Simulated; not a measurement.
C₃H₉Al⁺, that is AlH2(nPr) with one electron fewer. Charge 1, multiplicity 2. Geometry r2SCAN-D4/def2-SVP, that of the neutral singlet; atoms count from 1.

```xyz
13

Al   -0.594    0.912   -2.147
H    -1.261    2.357   -2.241
H     0.190    0.348   -3.416
C    -0.669   -0.127   -0.478
C     0.560    0.093    0.430
C     0.506   -0.716    1.724
H    -0.751   -1.207   -0.710
H    -1.584    0.130    0.090
H     0.658    1.166    0.684
H     1.487   -0.169   -0.117
H     0.452   -1.796    1.510
H     1.393   -0.540    2.355
H    -0.387   -0.451    2.315
```

Estimate the Mulliken populations from the PBE0/def2-TZVP orbitals of the program.


```json
{"atom": "Al1", "charge (e)": "0.51", "spin (α − β)": "0.16"}
{"atom": "H2", "charge (e)": "0.03", "spin (α − β)": "0.08"}
{"atom": "H3", "charge (e)": "0.03", "spin (α − β)": "0.08"}
{"atom": "C4", "charge (e)": "-0.24", "spin (α − β)": "0.49"}
{"atom": "C5", "charge (e)": "-0.27", "spin (α − β)": "0.02"}
{"atom": "C6", "charge (e)": "-0.37", "spin (α − β)": "0.11"}
{"atom": "H7", "charge (e)": "0.21", "spin (α − β)": "0.01"}
{"atom": "H8", "charge (e)": "0.21", "spin (α − β)": "0.01"}
{"atom": "H9", "charge (e)": "0.17", "spin (α − β)": "0.01"}
{"atom": "H10", "charge (e)": "0.18", "spin (α − β)": "0.01"}
{"atom": "H11", "charge (e)": "0.16", "spin (α − β)": "0.00"}
{"atom": "H12", "charge (e)": "0.20", "spin (α − β)": "0.03"}
{"atom": "H13", "charge (e)": "0.16", "spin (α − β)": "0.00"}
```
Mulliken values and Mayer orders depend strongly on the basis.

Where does the spin sit?

Summed by element: Al 0.16, H 0.22, C 0.62, of 1 unpaired in all. Largest on single atoms: C4 0.49, Al1 0.16, C6 0.11.

And the Mayer bond orders between bonded heavy atoms (over 0.3)?

Al1–C4 0.65 (1.97 Å); C4–C5 1.05 (1.54 Å); C5–C6 0.93 (1.53 Å).
